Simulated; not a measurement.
Molecular dynamics of BClFH₄N

Input file:

```yaml
crystal:
  periodic: [false, false, false]
  atoms:
    - { symbol: B, position_ang: [-0.082476, 0.149793, 0.270992] }
    - { symbol: "N", position_ang: [-0.124555, 0.261518, 1.82133] }
    - { symbol: H, position_ang: [-0.898384, -0.213114, 2.297756] }
    - { symbol: H, position_ang: [0.774789, 0.098142, 2.288248] }
    - { symbol: F, position_ang: [1.14296, -0.168407, -0.250957] }
    - { symbol: Cl, position_ang: [-1.554765, -0.621556, -0.471705] }
    - { symbol: H, position_ang: [-0.252519, 1.549357, 0.01761] }
    - { symbol: H, position_ang: [-0.263148, 1.398069, 1.027126] }
basis:
  gaussian: { orbitals: cc-pVDZ }
hamiltonian:
  xc: pbe
md:
  timestep: 0.5
  n_steps: 200
  ensemble: nve
  temperature: 300.0
  initial_velocities: maxwell_boltzmann
  seed: 6031
```

Run as:

```bash
$ dft run input.yaml --threads 1 --pin off --max-ram 2048MiB --backend cpu --events-out ev --progress --plain --runs-dir out
```

It starts at the highest image of a converged band. Of that band: Neighbouring images differ by up to 1.3 eV, so the band resolves the path poorly. A vibrational analysis at the climbing image gives one clearly imaginary mode, 1259i cm⁻¹: a first-order saddle point.

Output, in part (one step line in 3, the closing report, with atoms numbered from 0):

```
md step     0: t =     0.00 fs  T =   300.0 K  F+E_penalty+E_count = -17462.22669497 eV  E_kin = 0.232668 eV  conserved = -17461.99402697 eV  (27 SCF iters)
md step     3: t =     1.50 fs  T =   266.2 K  F+E_penalty+E_count = -17462.20001521 eV  E_kin = 0.206431 eV  conserved = -17461.99358409 eV  (32 SCF iters)
md step     6: t =     3.00 fs  T =   225.7 K  F+E_penalty+E_count = -17462.16846077 eV  E_kin = 0.175018 eV  conserved = -17461.99344259 eV  (32 SCF iters)
md step     9: t =     4.50 fs  T =   203.2 K  F+E_penalty+E_count = -17462.15127039 eV  E_kin = 0.157569 eV  conserved = -17461.99370123 eV  (31 SCF iters)
md step    12: t =     6.00 fs  T =   169.3 K  F+E_penalty+E_count = -17462.12468621 eV  E_kin = 0.131323 eV  conserved = -17461.99336280 eV  (31 SCF iters)
md step    15: t =     7.50 fs  T =   169.1 K  F+E_penalty+E_count = -17462.12437926 eV  E_kin = 0.131132 eV  conserved = -17461.99324705 eV  (31 SCF iters)
md step    18: t =     9.00 fs  T =   219.9 K  F+E_penalty+E_count = -17462.16410391 eV  E_kin = 0.170562 eV  conserved = -17461.99354234 eV  (30 SCF iters)
md step    21: t =    10.50 fs  T =   286.4 K  F+E_penalty+E_count = -17462.21539514 eV  E_kin = 0.222142 eV  conserved = -17461.99325352 eV  (30 SCF iters)
md step    24: t =    12.00 fs  T =   418.5 K  F+E_penalty+E_count = -17462.31739839 eV  E_kin = 0.324549 eV  conserved = -17461.99284978 eV  (30 SCF iters)
md step    27: t =    13.50 fs  T =   674.3 K  F+E_penalty+E_count = -17462.51666826 eV  E_kin = 0.522926 eV  conserved = -17461.99374231 eV  (29 SCF iters)
md step    30: t =    15.00 fs  T =   954.5 K  F+E_penalty+E_count = -17462.73454757 eV  E_kin = 0.740298 eV  conserved = -17461.99424910 eV  (29 SCF iters)
md step    33: t =    16.50 fs  T =  1236.1 K  F+E_penalty+E_count = -17462.95264098 eV  E_kin = 0.958680 eV  conserved = -17461.99396138 eV  (30 SCF iters)
md step    36: t =    18.00 fs  T =  1514.0 K  F+E_penalty+E_count = -17463.17069483 eV  E_kin = 1.174234 eV  conserved = -17461.99646044 eV  (28 SCF iters)
md step    39: t =    19.50 fs  T =  1531.1 K  F+E_penalty+E_count = -17463.18265941 eV  E_kin = 1.187478 eV  conserved = -17461.99518121 eV  (30 SCF iters)
md step    42: t =    21.00 fs  T =  1460.2 K  F+E_penalty+E_count = -17463.12670385 eV  E_kin = 1.132496 eV  conserved = -17461.99420759 eV  (30 SCF iters)
md step    45: t =    22.50 fs  T =  1479.0 K  F+E_penalty+E_count = -17463.14166484 eV  E_kin = 1.147019 eV  conserved = -17461.99464572 eV  (30 SCF iters)
md step    48: t =    24.00 fs  T =  1517.5 K  F+E_penalty+E_count = -17463.17202257 eV  E_kin = 1.176899 eV  conserved = -17461.99512344 eV  (30 SCF iters)
md step    51: t =    25.50 fs  T =  1470.0 K  F+E_penalty+E_count = -17463.13523922 eV  E_kin = 1.140057 eV  conserved = -17461.99518200 eV  (30 SCF iters)
md step    54: t =    27.00 fs  T =  1356.6 K  F+E_penalty+E_count = -17463.04526588 eV  E_kin = 1.052122 eV  conserved = -17461.99314411 eV  (30 SCF iters)
md step    57: t =    28.50 fs  T =  1428.3 K  F+E_penalty+E_count = -17463.10269432 eV  E_kin = 1.107769 eV  conserved = -17461.99492548 eV  (29 SCF iters)
md step    60: t =    30.00 fs  T =  1447.1 K  F+E_penalty+E_count = -17463.11895820 eV  E_kin = 1.122288 eV  conserved = -17461.99667054 eV  (29 SCF iters)
md step    63: t =    31.50 fs  T =  1174.1 K  F+E_penalty+E_count = -17462.90458997 eV  E_kin = 0.910582 eV  conserved = -17461.99400772 eV  (29 SCF iters)
md step    66: t =    33.00 fs  T =   995.2 K  F+E_penalty+E_count = -17462.76485600 eV  E_kin = 0.771859 eV  conserved = -17461.99299714 eV  (29 SCF iters)
md step    69: t =    34.50 fs  T =  1063.0 K  F+E_penalty+E_count = -17462.81985324 eV  E_kin = 0.824409 eV  conserved = -17461.99544449 eV  (30 SCF iters)
md step    72: t =    36.00 fs  T =  1031.1 K  F+E_penalty+E_count = -17462.79507815 eV  E_kin = 0.799685 eV  conserved = -17461.99539337 eV  (29 SCF iters)
md step    75: t =    37.50 fs  T =   918.1 K  F+E_penalty+E_count = -17462.70514371 eV  E_kin = 0.712006 eV  conserved = -17461.99313816 eV  (30 SCF iters)
md step    78: t =    39.00 fs  T =   970.1 K  F+E_penalty+E_count = -17462.74791492 eV  E_kin = 0.752383 eV  conserved = -17461.99553227 eV  (30 SCF iters)
md step    81: t =    40.50 fs  T =   905.3 K  F+E_penalty+E_count = -17462.69669214 eV  E_kin = 0.702082 eV  conserved = -17461.99461004 eV  (29 SCF iters)
md step    84: t =    42.00 fs  T =   780.0 K  F+E_penalty+E_count = -17462.59894431 eV  E_kin = 0.604930 eV  conserved = -17461.99401466 eV  (29 SCF iters)
md step    87: t =    43.50 fs  T =   687.1 K  F+E_penalty+E_count = -17462.52785398 eV  E_kin = 0.532867 eV  conserved = -17461.99498722 eV  (30 SCF iters)
md step    90: t =    45.00 fs  T =   521.6 K  F+E_penalty+E_count = -17462.39885828 eV  E_kin = 0.404555 eV  conserved = -17461.99430343 eV  (31 SCF iters)
md step    93: t =    46.50 fs  T =   431.3 K  F+E_penalty+E_count = -17462.32693093 eV  E_kin = 0.334465 eV  conserved = -17461.99246642 eV  (27 SCF iters)
md step    96: t =    48.00 fs  T =   643.9 K  F+E_penalty+E_count = -17462.49443478 eV  E_kin = 0.499378 eV  conserved = -17461.99505652 eV  (29 SCF iters)
md step    99: t =    49.50 fs  T =   829.2 K  F+E_penalty+E_count = -17462.63810448 eV  E_kin = 0.643126 eV  conserved = -17461.99497878 eV  (29 SCF iters)
md step   102: t =    51.00 fs  T =   929.4 K  F+E_penalty+E_count = -17462.71488450 eV  E_kin = 0.720843 eV  conserved = -17461.99404148 eV  (28 SCF iters)
md step   105: t =    52.50 fs  T =  1092.7 K  F+E_penalty+E_count = -17462.84218800 eV  E_kin = 0.847426 eV  conserved = -17461.99476232 eV  (28 SCF iters)
md step   108: t =    54.00 fs  T =  1227.7 K  F+E_penalty+E_count = -17462.94804713 eV  E_kin = 0.952161 eV  conserved = -17461.99588624 eV  (28 SCF iters)
md step   111: t =    55.50 fs  T =  1176.2 K  F+E_penalty+E_count = -17462.90776702 eV  E_kin = 0.912178 eV  conserved = -17461.99558933 eV  (29 SCF iters)
md step   114: t =    57.00 fs  T =   999.1 K  F+E_penalty+E_count = -17462.76926296 eV  E_kin = 0.774825 eV  conserved = -17461.99443823 eV  (29 SCF iters)
md step   117: t =    58.50 fs  T =   894.2 K  F+E_penalty+E_count = -17462.68704864 eV  E_kin = 0.693472 eV  conserved = -17461.99357658 eV  (29 SCF iters)
md step   120: t =    60.00 fs  T =   984.4 K  F+E_penalty+E_count = -17462.75769735 eV  E_kin = 0.763453 eV  conserved = -17461.99424397 eV  (29 SCF iters)
md step   123: t =    61.50 fs  T =  1142.9 K  F+E_penalty+E_count = -17462.88211925 eV  E_kin = 0.886418 eV  conserved = -17461.99570149 eV  (30 SCF iters)
md step   126: t =    63.00 fs  T =  1153.4 K  F+E_penalty+E_count = -17462.88937338 eV  E_kin = 0.894495 eV  conserved = -17461.99487877 eV  (30 SCF iters)
md step   129: t =    64.50 fs  T =  1116.7 K  F+E_penalty+E_count = -17462.85993452 eV  E_kin = 0.866087 eV  conserved = -17461.99384718 eV  (30 SCF iters)
md step   132: t =    66.00 fs  T =  1206.8 K  F+E_penalty+E_count = -17462.92957943 eV  E_kin = 0.935929 eV  conserved = -17461.99365081 eV  (30 SCF iters)
md step   135: t =    67.50 fs  T =  1409.4 K  F+E_penalty+E_count = -17463.08895298 eV  E_kin = 1.093096 eV  conserved = -17461.99585748 eV  (29 SCF iters)
md step   138: t =    69.00 fs  T =  1429.8 K  F+E_penalty+E_count = -17463.10435879 eV  E_kin = 1.108925 eV  conserved = -17461.99543402 eV  (29 SCF iters)
md step   141: t =    70.50 fs  T =  1362.6 K  F+E_penalty+E_count = -17463.05036918 eV  E_kin = 1.056796 eV  conserved = -17461.99357316 eV  (29 SCF iters)
md step   144: t =    72.00 fs  T =  1478.7 K  F+E_penalty+E_count = -17463.14175550 eV  E_kin = 1.146798 eV  conserved = -17461.99495718 eV  (30 SCF iters)
md step   147: t =    73.50 fs  T =  1585.4 K  F+E_penalty+E_count = -17463.22585602 eV  E_kin = 1.229581 eV  conserved = -17461.99627509 eV  (30 SCF iters)
md step   150: t =    75.00 fs  T =  1455.6 K  F+E_penalty+E_count = -17463.12448714 eV  E_kin = 1.128890 eV  conserved = -17461.99559671 eV  (28 SCF iters)
md step   153: t =    76.50 fs  T =  1201.9 K  F+E_penalty+E_count = -17462.92627306 eV  E_kin = 0.932160 eV  conserved = -17461.99411299 eV  (30 SCF iters)
md step   156: t =    78.00 fs  T =  1000.9 K  F+E_penalty+E_count = -17462.77163297 eV  E_kin = 0.776247 eV  conserved = -17461.99538635 eV  (30 SCF iters)
md step   159: t =    79.50 fs  T =   791.2 K  F+E_penalty+E_count = -17462.60622015 eV  E_kin = 0.613632 eV  conserved = -17461.99258842 eV  (30 SCF iters)
md step   162: t =    81.00 fs  T =   876.9 K  F+E_penalty+E_count = -17462.67437617 eV  E_kin = 0.680106 eV  conserved = -17461.99426993 eV  (30 SCF iters)
md step   165: t =    82.50 fs  T =  1082.8 K  F+E_penalty+E_count = -17462.83463106 eV  E_kin = 0.839782 eV  conserved = -17461.99484858 eV  (30 SCF iters)
md step   168: t =    84.00 fs  T =  1264.5 K  F+E_penalty+E_count = -17462.97543284 eV  E_kin = 0.980679 eV  conserved = -17461.99475400 eV  (30 SCF iters)
md step   171: t =    85.50 fs  T =  1431.2 K  F+E_penalty+E_count = -17463.10512213 eV  E_kin = 1.109968 eV  conserved = -17461.99515401 eV  (30 SCF iters)
md step   174: t =    87.00 fs  T =  1501.4 K  F+E_penalty+E_count = -17463.16076790 eV  E_kin = 1.164420 eV  conserved = -17461.99634764 eV  (29 SCF iters)
md step   177: t =    88.50 fs  T =  1311.1 K  F+E_penalty+E_count = -17463.01201930 eV  E_kin = 1.016814 eV  conserved = -17461.99520531 eV  (29 SCF iters)
md step   180: t =    90.00 fs  T =  1067.2 K  F+E_penalty+E_count = -17462.82041406 eV  E_kin = 0.827661 eV  conserved = -17461.99275329 eV  (30 SCF iters)
md step   183: t =    91.50 fs  T =  1109.3 K  F+E_penalty+E_count = -17462.85432556 eV  E_kin = 0.860362 eV  conserved = -17461.99396368 eV  (30 SCF iters)
md step   186: t =    93.00 fs  T =  1301.6 K  F+E_penalty+E_count = -17463.00377153 eV  E_kin = 1.009434 eV  conserved = -17461.99433769 eV  (30 SCF iters)
md step   189: t =    94.50 fs  T =  1536.1 K  F+E_penalty+E_count = -17463.18628414 eV  E_kin = 1.191351 eV  conserved = -17461.99493280 eV  (30 SCF iters)
md step   192: t =    96.00 fs  T =  1728.3 K  F+E_penalty+E_count = -17463.33575668 eV  E_kin = 1.340395 eV  conserved = -17461.99536135 eV  (30 SCF iters)
md step   195: t =    97.50 fs  T =  1756.0 K  F+E_penalty+E_count = -17463.35912845 eV  E_kin = 1.361888 eV  conserved = -17461.99724045 eV  (29 SCF iters)
md step   198: t =    99.00 fs  T =  1405.9 K  F+E_penalty+E_count = -17463.08511464 eV  E_kin = 1.090396 eV  conserved = -17461.99471861 eV  (29 SCF iters)
md step   200: t =   100.00 fs  T =  1126.3 K  F+E_penalty+E_count = -17462.86638962 eV  E_kin = 0.873494 eV  conserved = -17461.99289603 eV  (27 SCF iters)
Total energy: -17462.86641961 eV, -641.7485041645 hartree
Atom 0 at    -0.072533     0.321496     0.024968 Å, force    -0.073073    -1.326352     0.762599 eV/Å
Atom 1 at    -0.074072     0.367921     2.011981 Å, force     1.143795     0.573608    -2.308236 eV/Å
Atom 2 at    -0.998175     0.680887     2.106006 Å, force    -2.095221     1.828484     0.225953 eV/Å
Atom 3 at    -0.251792    -0.571249     2.345955 Å, force     1.532655    -0.836101     0.790656 eV/Å
Atom 4 at     1.192509    -0.186012    -0.224950 Å, force    -0.887853     0.334764    -0.026078 eV/Å
Atom 5 at    -1.591811    -0.700158    -0.513812 Å, force     0.862539    -0.120526     0.577169 eV/Å
Atom 6 at    -0.468115     1.406623    -0.177309 Å, force     0.490483     1.314997    -0.136613 eV/Å
Atom 7 at     0.639670     1.092410     2.335922 Å, force    -0.973325    -1.768874     0.114550 eV/Å
Dipole moment:     0.125428     0.330654     1.087549 e Å
```

All steps were run. The conserved energy stayed within 0.41 meV per atom of its start (net change 0.14 meV per atom), so the integration is sound. The kinetic energy rose, since the run started high on the potential surface and went downhill. It ends in pieces (BClFH + H3N), so much of that is their flight and rotation, not heat. A run of 0.1 ps of so small a system gives no equilibrium averages. The orbitals stay closed-shell, which can raise the energy where a bond breaks towards radicals; this wasn't checked here.

Between its relaxed ends the band would form B1–H7, N2–H8 and break H7–H8. These pairs go: B1–H7 1.43 → 1.17 Å, N2–H8 1.39 → 1.07 Å, H7–H8 1.02 → 2.76 Å. In the last frame they stand as after the step (other bonds may differ from the relaxed reactants and products). Also parted: B1–N2 1.55 → 1.99 Å. It ends as BClFH + H3N. Pairs count as bonded within 1.25 times the sum of covalent radii (0.12 Å more for H–H).

Last frame:

```xyz
8
Properties=species:S:1:pos:R:3
B -0.072 0.322 0.025
N -0.074 0.368 2.012
H -0.998 0.681 2.106
H -0.252 -0.571 2.346
F 1.192 -0.186 -0.225
Cl -1.592 -0.700 -0.514
H -0.468 1.407 -0.177
H 0.640 1.092 2.336
```

Time of the run: 7.7 min on 1 thread of Arm Neoverse V1, on a shared host, peak memory 0.11 GiB.
